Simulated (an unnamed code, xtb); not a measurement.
Species: InO$_{2}$ (charge 0, doublet). SMILES: [In]([O])[O]

Atoms: In1, O2, O3. Bonds: In1-O2, In1-O3.

Optimised bond lengths (Å) and angles (degrees) at several levels: GFN2-xTB with xtb; SVWN5/def2-TZVP with the unnamed code; r2SCAN/def2-TZVP with the unnamed code; PBE0/def2-TZVP with the unnamed code; MP2/def2-TZVP with the unnamed code.

```csv
coordinate,GFN2-xTB,SVWN5/def2-TZVP,r2SCAN/def2-TZVP,PBE0/def2-TZVP,MP2/def2-TZVP
In1-O2,1.852,1.855,1.870,1.862,1.772
O2-In1-O3,150.9,180.0,180.0,180.0,180.0
```

The MP2 run, on an unrestricted reference, ended in a symmetry-broken structure with two unequal bonds: In1-O2 is the short one, and In1-O3 is longer than the bonds at any of the other levels, where the two are essentially equal. The MP2 entry is therefore not comparable with the rest of its row.

The four unnamed-code optimisations started from a linear geometry and stayed linear; no frequencies were computed to check that they are minima against bending. The GFN2-xTB run started bent.
